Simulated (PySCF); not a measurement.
## Ionisation energy of Rn²⁺ by level of theory

Rn²⁺ [Xe] 4f14 5d10 6s2 6p4 (3P) → Rn³⁺ [Xe] 4f14 5d10 6s2 6p3 (4S), as a difference of total energies. All numbers are calculated (PySCF 2.14, scalar relativity by spin-free X2C-1e, in x2c-QZVPPall). Correlated levels: valence: [Xe] 4f14 5d10 frozen; valence and next inner shell: [Kr] 4d10 4f14 frozen. The calculations carry no spin-orbit coupling.

```tsv
method	ionisation energy (eV)
UHF	27.535
LDA	29.065
PBE	28.681
PBE0	28.690
r2SCAN	28.604
ROHF	27.490
MP2 (valence)	28.270
SCS-MP2 (valence)	28.356
MP2 (valence and next inner shell)	28.513
SCS-MP2 (valence and next inner shell)	28.516
```

Problem. How much does correlation contribute at MP2 (valence and next inner shell)?

Solution. 28.513 − (27.535) = 0.978 eV, measured against UHF.

Spin-orbit coupling is strong in these open shells (close to jj coupling). The scalar numbers leave it out and a first-order estimate fails, so it can dominate the gap to the real levels.

For comparison: 29.4 ± 1 eV (semi-empirical (NIST evaluation); NIST Atomic Spectra Database, ionization energies).
